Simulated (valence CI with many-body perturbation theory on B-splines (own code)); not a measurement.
Og⁷⁶⁺: what each term of the Hamiltonian does

Computed by relativistic CI+MBPT: six valence electrons over a frozen Dirac-Fock core [Kr], radial functions for each j: 7 s, 7 p, 8 d, 6 f, 4 g, 1 h, with the one-electron correlation potential Σ1 (screened to all orders), the two-electron term Σ2, the three-electron term Σ3, Breit, model QED; selected single and double excitations, second order for the rest, scaled by the run's own slope (own B-spline code, finite nucleus).

The last digits are not significant, and no measured levels were compared; by estimate large intervals hold to a few tenths of a per cent, small ones and those within an open d or f shell to about a per cent. Among the levels kept, up to 480 cm⁻¹ of a level comes from second order outside the variational space, and about a tenth of that is noise between levels of different J, which matters for small intervals. The list stops below the first excitations out of the core. Only levels of the ground parity were solved; by the run's estimate the other parity begins above the list, which can be wrong where configurations are misplaced. The start configuration was taken from a lighter ion of the sequence.

Each rung adds one term. CI alone is the Dirac-Coulomb CI over the frozen core; QED comes last and gives the full result, which names the levels. Energies are above (4d3/2^4 4d5/2^2) J=4 on the same rung, in eV.

Levels are named by their leading jj configuration (3d3/2^4 stands for four electrons in 3d with j = 3/2), which in mixed levels can hold well under half, so a name can repeat and another be missing. Letters in brackets count levels of one name in rising energy.

```tsv
Level	CI alone	Σ1	Σ2	Σ3	Breit	QED	Full
(4d3/2^4 4d5/2^2) J=2	5.80	0.000	+0.073	-0.168	+0.396	0.000	6.10
(4d3/2^4 4d5/2^2) J=0	20.76	+0.001	+0.432	-0.362	+0.832	-0.004	21.66
(4d3/2^3 4d5/2^3) J=3 [a]	197.11	+0.428	+0.889	+0.015	-2.431	+0.368	196.38
(4d3/2^3 4d5/2^3) J=4 [a]	197.56	+0.428	+0.731	+0.015	-2.679	+0.372	196.43
(4d3/2^3 4d5/2^3) J=1 [a]	200.53	+0.428	+1.069	-0.088	-2.133	+0.365	200.17
(4d3/2^3 4d5/2^3) J=5	204.64	+0.429	+0.502	-0.093	-3.266	+0.365	202.57
(4d3/2^3 4d5/2^3) J=6	205.55	+0.430	+0.360	-0.102	-3.721	+0.365	202.88
(4d3/2^3 4d5/2^3) J=2 [a]	209.18	+0.428	+0.803	-0.301	-2.495	+0.368	207.98
(4d3/2^3 4d5/2^3) J=3 [b]	210.78	+0.429	+0.679	-0.223	-2.729	+0.368	209.31
(4d3/2^3 4d5/2^3) J=0	216.13	+0.429	+0.638	-0.286	-2.486	+0.364	214.79
(4d3/2^3 4d5/2^3) J=1 [b]	220.84	+0.430	+0.708	-0.353	-2.007	+0.365	219.98
(4d3/2^3 4d5/2^3) J=4 [b]	221.99	+0.430	+0.574	-0.388	-2.774	+0.372	220.20
(4d3/2^3 4d5/2^3) J=3 [c]	222.24	+0.430	+0.583	-0.380	-2.455	+0.367	220.79
(4d3/2^3 4d5/2^3) J=2 [b]	222.71	+0.431	+0.703	-0.386	-2.366	+0.369	221.46
```

The middle columns are the shifts that each term adds.

Question: How does the ionisation energy move along the ladder, and which term matters most?

Answer: CI alone 6078.0, + Σ1 6080.9, + Σ2 6086.1, + Σ3 6085.8, + Breit 6081.2, + QED 6081.1 eV. The largest step is Σ2, 5.2 eV.

Run time: the run behind this needed 11 min (wall time) on one thread of Intel Xeon at 2.3 GHz. The host was shared with other jobs.
